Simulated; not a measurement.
A set of 12 reactions (redistribution), with CCSD(T)/CBS values in kJ/mol:

```tsv
reaction	ΔE
`[OH][Al]([OH])[SiH3]` + `C[B-]1(F)OC(C(F)(F)F)=CC(C(F)(F)F)=[O+]1` → `[OH][Al]([F])[SiH3]` + `C[B-]1(O)OC(C(F)(F)F)=CC(C(F)(F)F)=[O+]1`	-7.5
`NB(Cl)Cl` + `C#CN[SiH3]` → `C#CB(Cl)Cl` + `NN[SiH3]`	211.5
`O[CH2][Zn][SH]` + `[SH][GeH3]` → `[SH][Zn][SH]` + `O[CH2][GeH3]`	-69.0
`O[SiH2][SiH](S)Cl` + `C[SiH](O)S` → `C[SiH](S)Cl` + `O[SiH2][SiH](O)S`	6.5
`CO[SiH]1C=N1` + `N[Si]Br` → `N[SiH]1C=N1` + `CO[Si]Br`	-3.2
`NB(Cl)Cl` + `[SH][Zn][Cl]` → `NB(S)Cl` + `[Cl][Zn][Cl]`	-11.6
`CN(C)B(O)Br` + `F[Si]Cl` → `CN(C)B(O)F` + `Cl[Si]Br`	2.7
`N[Si](O)(Cl)Br` + `BC(C)F` → `N[Si](O)(F)Cl` + `BC(C)Br`	-123.7
`[SiH3]B[SiH2]Cl` + `BN(B)CC` → `BN(CC)[SiH2]Cl` + `BB[SiH3]`	28.5
`[OH][AlH][SbH][Cl]` + `O[SiH2][SiH3]` → `[OH][AlH][SiH2]O` + `[SiH3][SbH][Cl]`	34.6
`O[SiH](O)S` + `[CH3][GaH][Cl]` → `C[SiH](O)S` + `[OH][GaH][Cl]`	31.2
`NBO[SiH2]Cl` + `CO[SiH](C)F` → `CBN` + `CO[SiH](F)O[SiH2]Cl`	-10.1
```

Program: an electronic-structure code. Geometries: PBE0-D4/def2-TZVP. ΔE: electronic, gas phase. CCSD(T)/CBS is the MP2 limit (def2-TZVPP, def2-QZVPP) plus CCSD(T) − MP2 in def2-TZVPP, frozen cores. This one scheme is used for every species. Functionals use def2-TZVPP. B3LYP here is the variant with VWN-RPA as its local correlation; programs differ in this. def2 core potentials past Kr. For Br, Ga, Ge, Sb outer-core shells are correlated without core-valence functions, which leaves a few kJ/mol of doubt a bond. Scalar relativity is left out up to krypton. Each species was taken in one conformer, which may not be the lowest. Close contacts that the SMILES don't draw, and that count in the energies: Br···B 2.28 Å in `BC(C)Br`.

Question: Give the mean, mean absolute and largest difference (level minus CCSD(T)/CBS, kJ/mol) for: PBE0-D4, B3LYP-D4, ωB97M-V, B2PLYP, PBE, PBE0, MP2/def2-TZVPP, SCS-MP2/def2-TZVPP, CCSD/def2-TZVPP, MP2/def2-QZVPP, SCS-MP2/def2-QZVPP, HF/CBS(def2), MP2/CBS(def2), CCSD/CBS(def2). (Best estimate.)

Answer: the program gave:
```
             level  mean  mean absolute  largest
           PBE0-D4   1.6            4.2    -10.4
          B3LYP-D4   1.1            4.2     11.9
           ωB97M-V   2.0            3.4     10.4
            B2PLYP   1.3            2.9      8.7
               PBE   1.9            6.4     18.0
              PBE0   2.2            4.8    -11.9
    MP2/def2-TZVPP   0.7            3.5     -9.9
SCS-MP2/def2-TZVPP   0.8            2.1      6.2
   CCSD/def2-TZVPP   0.9            1.6      3.1
    MP2/def2-QZVPP   0.2            3.0     -8.9
SCS-MP2/def2-QZVPP   0.3            1.3      4.0
      HF/CBS(def2)   1.4            8.0     23.7
     MP2/CBS(def2)   0.3            2.6      7.0
    CCSD/CBS(def2)   0.4            1.6      4.8
```

The largest T1 diagnostic in the set is 0.015, for `C[B-]1(F)OC(C(F)(F)F)=CC(C(F)(F)F)=[O+]1` (customary mark 0.02).

CCSD(T)/CBS is a level of theory with its own doubt, and the functionals carry their triple-zeta basis error, so these figures describe this set and don't rank the functionals.

Wall times of runs on species here (3 to 21 atoms): PBE0-D4/def2-TZVPP single point (46 runs), 0.86 to 15 s each on 2 to 11 threads, plus one NVIDIA H100 GPU for 6 of the runs; B97M-V/def2-TZVPP single point (38 runs), 2.1 to 15 s each on 2 to 11 threads, plus one NVIDIA H100 GPU for 3 of the runs; wB97M-V/def2-TZVPP single point (46 runs), 3.3 to 19 s each on 2 to 11 threads, plus one NVIDIA H100 GPU for 6 of the runs; PBE0-D4/def2-TZVP relaxation (46 runs), 3.9 s to 3.3 min each on 2 to 11 threads, plus one NVIDIA H100 GPU for 7 of the runs; CCSD(T)/def2-QZVPP single point (3 runs), 2.8 to 28 s each on 2 to 4 threads, plus one NVIDIA H100 GPU for 2 of the runs; PBE0-D4/def2-TZVP vibrational analysis (36 runs), 5.5 s to 5.2 min each on 2 to 4 threads, plus one NVIDIA H100 GPU for 2 of the runs. They ran on various AMD EPYC, Arm Neoverse and Intel Xeon processors (where recorded). Some hosts and some GPUs were shared, so the times are rough. The program was a development build.
